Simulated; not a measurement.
PBE against B3LYP (VWN5) for Cl5Si2 (SMILES Cl[Si](Cl)[Si](Cl)(Cl)Cl), multiplicity 2. Each level is taken at its own relaxed geometries (where no basis is named, def2-TZVP; DFT functionals carry a dispersion term only where D3 is named).

The structure compared is the lowest at B3LYP (VWN5) among those that both levels reach and that pass the checks made (modes over 15 cm⁻¹, clear bonding, no singlet with degenerate open orbitals and, where defined, T1 under 0.022 for singlets or 0.03 for open shells and <S²> within 0.1 of the pure value). Its geometry at B3LYP (VWN5):

```xyz
7

Cl     1.8771    -1.8481    -0.9898
Si     1.2637     0.1143    -0.7765
Cl     2.5396     1.0986     0.5177
Si    -0.9284     0.1389     0.1363
Cl    -1.0524    -0.7765     1.9691
Cl    -1.5221     2.0941     0.3215
Cl    -2.1775    -0.8213    -1.1783
```
Charge 0, spin multiplicity 2.

```
quantity                                 PBE  B3LYP (VWN5)  PBE − B3LYP (VWN5)
-------------------------------------  -----  ------------  ------------------
mean Cl–Si bond (Å)                    2.061         2.058              +0.003
mean Si–Si bond (Å)                    2.372         2.375              -0.002
highest mode (cm⁻¹)                      576           580                  -4
harmonic zero-point energy (kcal/mol)   5.97          6.09               -0.12
```

The ab initio and DFT runs are unrestricted. Only some starts were tried; other isomers or loose complexes may lie lower. Modes are matched by rank, not by symmetry. 

B3LYP (VWN5) is itself an approximate functional, so these are differences between two approximations. Differences are taken before rounding.
Like structures have the same bonds, angles within 12° and torsions within 30°; open shells and d-metal species must also agree within 0.045 Å and 12 % in the top mode, and such a diatomic may not be both longer by over 0.015 Å and stiffer by over 3 % at one level, to screen out the grossest mismatches of electronic state.
Bonds are judged by distance (1.2 times the sum of covalent radii, 1.32 for bridging hydrogen, 1.5 where pieces are held stiffly; atoms across a flat four-ring of two O, N, S or halogen bridges, and doubly bridged s-block atoms, are not joined).
